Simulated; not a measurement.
Problem. These are the eigenvalues of the occupied orbitals of an atom or ion with whole-number occupations (hartree). All-electron calculation, scalar-relativistic Kohn-Sham, PBEsol, spin-polarised, spherical densities, point nucleus. Program: a radial shooting solver on a logarithmic mesh with Libxc functionals.

1s up: -6118.785
1s down: -6118.785
2s up: -1213.449
2s down: -1213.446
2p up: -941.2520
2p down: -941.2495
3s up: -320.2387
3s down: -320.2377
3p up: -247.0928
3p down: -247.0918
3d up: -198.3164
3d down: -198.3146
4s up: -88.81528
4s down: -88.81294
4p up: -65.13748
4p down: -65.13522
4d up: -46.55446
4d down: -46.55182
4f up: -28.50513
4f down: -28.50269
5s up: -22.05707
5s down: -22.05187
5p up: -14.32602
5p down: -14.32141
5d up: -7.75986
5d down: -7.75490
6s up: -4.03199
6s down: -4.00459
6p up: -2.16509
6p down: -2.10712
5f up: -1.75884
5f down: -1.74395
7s up: -0.84121
6d up: -0.77862

Which element is it, and in what charge state? The configuration may be excited. Open shells, if any, are filled with parallel spins first.

Solution. Z = 106, seaborgium, charge +2: Sg2+ in [Rn] 5f14 6d3 7s1. The list shows which subshells hold electrons but not how many an open one holds; the 1s level, -6118.8 hartree, gives Z - s = 110.6 by -(Z - s)^2/2, which with screening and relativity narrows Z to a few neighbours, and the depths of the outer levels then fix element, charge and occupations together.

Time and hardware: the run behind this took 0.62 s of wall time on one thread (processor not recorded).
